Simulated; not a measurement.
Results of a calculation; reference values are marked as such.
Problem. Neutral americium: order these configurations by energy. Code: a radial shooting solver on a logarithmic mesh with Libxc functionals. Model: scalar-relativistic Kohn-Sham, PBE, spin-polarised, spherical densities, finite nucleus; Fermi nuclear charge, rms radius of each element as measured or else 0.836 A^(1/3) + 0.57 fm. Open shells are filled with parallel spins first. [Rn] 5f6 6d1 7s2; [Rn] 5f6 7s2 7p1; [Rn] 5f7 6d1 7s1; [Rn] 5f7 7s1 7p1; [Rn] 5f7 7s2.

Solution. From the lowest, in eV above it: [Rn] 5f7 7s2 0.000; [Rn] 5f7 6d1 7s1 1.671; [Rn] 5f7 7s1 7p1 2.234; [Rn] 5f6 6d1 7s2 3.492; [Rn] 5f6 7s2 7p1 5.174.

Time and hardware: 5 timed runs behind this needed 0.46 to 5.5 s of wall time each (median 0.46 s), on one thread (processor not recorded).
